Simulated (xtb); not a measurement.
xtb input:

```bash
xtb mol.xyz --gfn 2 --sp --chrg 0 --uhf 1
```
mol.xyz:
```
3

C     -1.02295599     0.16202151    -0.18222466
S      0.50216921    -0.03524627     0.06037744
H     -1.89697145    -0.40818871     0.12730887
```

Problem. What final total energy does it print?

Solution. -5.77613 Eh (GFN2-xTB).
